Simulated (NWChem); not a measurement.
Species: C2H6BF3O; SMILES of its parts O(C)C.FB(F)F

```xyz
13

B      0.0000    -0.8473     0.0000
F      1.3571    -0.8785     0.0000
F     -0.5867    -1.2544     1.1479
F     -0.5867    -1.2544    -1.1479
C      0.0191     1.4993     1.1981
O     -0.3320     0.8152     0.0000
C      0.0191     1.4993    -1.1981
H      1.1107     1.6322     1.2570
H     -0.3301     0.8748     2.0267
H     -0.4892     2.4740     1.2143
H     -0.4892     2.4740    -1.2143
H      1.1107     1.6322    -1.2570
H     -0.3301     0.8748    -2.0267
```
Atoms are numbered in this order, from 1.

Results from NWChem. Pople sets run with spherical d functions. Coordinates come from a PBE0/def2-SVP optimisation. GIAO values for the isolated, static molecule; σ is the absolute isotropic shielding, δ = σ(reference) − σ with the isolated reference molecule computed at the same levels (11B: boron trifluoride, 13C: tetramethylsilane, 19F: trichlorofluoromethane, 1H: tetramethylsilane, 17O: water).

```tsv
level	δ B1 (ppm)	δ F2 (rotor mean) (ppm)	δ C5 (ppm)	δ O6 (ppm)	δ H8 (rotor mean) (ppm)
B3LYP/6-31G*	…	…	…	…	…
LDA (Slater exchange, VWN5)/pcSseg-1	-10.8	-189.0	63.5	55.1	3.61
PBE/pcSseg-1	-10.4	-187.4	61.7	53.3	3.55
```

**Question.** Complete the blanks.

**Answer.** 
- B3LYP/6-31G*, δ B1 (ppm): -6.8
- B3LYP/6-31G*, δ F2 (rotor mean) (ppm): -162.3
- B3LYP/6-31G*, δ C5 (ppm): 55.7
- B3LYP/6-31G*, δ O6 (ppm): 26.3
- B3LYP/6-31G*, δ H8 (rotor mean) (ppm): 3.46
